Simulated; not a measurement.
Isoelectronic series with 6 electrons, all held in the configuration [He] 2s2 2p2, which need not be the ground one along the series. All-electron calculation, scalar-relativistic Kohn-Sham, r2SCAN, spin-polarised, spherical densities, finite nucleus; open shells are filled with parallel spins first (spin-orbit coupling, left out, can overturn this in heavy ions); meta-GGA in the generalised Kohn-Sham scheme; Fermi nuclear charge, rms radius of each element as measured or else 0.836 A^(1/3) + 0.57 fm. Program: a radial shooting solver on a logarithmic mesh with Libxc functionals. Total energies (hartree) and orbital eigenvalues (eV):

| ion | E (hartree) | 2p up | 2s down | 2s up | 1s down |
|---|---|---|---|---|---|
| C | -37.83398 | -6.3824 | -11.9475 | -15.7037 | -276.1696 |
| Si8+ | -252.16573 | -329.9461 | -353.8555 | -367.0748 | -2078.466 |
| Ti16+ | -661.41125 | -1093.122 | -1139.620 | -1162.035 | -5650.245 |
| Zn24+ | -1269.80867 | -2298.969 | -2379.085 | -2410.842 | -11028.36 |
| Sr32+ | -2083.93455 | -3954.607 | -4090.332 | -4131.684 | -18273.33 |
| Pd40+ | -3113.00277 | -6069.937 | -6299.373 | -6350.661 | -27470.78 |
| Xe48+ | -4369.40687 | -8657.625 | -9041.825 | -9103.489 | -38736.73 |
| Sm56+ | -5869.5095 | -11733.23 | -12365.52 | -12438.11 | -52225.26 |
| Yb64+ | -7634.8838 | -15315.35 | -16334.54 | -16418.72 | -68140.80 |
| Pt72+ | -9694.1966 | -19425.93 | -21035.46 | -21132.07 | -86756.70 |
| Rn80+ | -12085.5583 | -24090.49 | -26586.17 | -26696.22 | -108437.3 |
| Pu88+ | -14861.7191 | -29338.56 | -33152.65 | -33277.39 | -133689.7 |
| No96+ | -18098.5022 | -35204.06 | -40977.68 | -41118.62 | -163246.7 |
| Ds104+ | -21901.5870 | -41726.11 | -50413.18 | -50572.07 | -198122.9 |
| Og112+ | -26436.2819 | -48949.36 | -62015.11 | -62193.95 | -239913.1 |

Run times: 15 timed runs behind this took 0.06 to 0.1 s of wall time each (median 0.06 s), on one thread (processor not recorded).
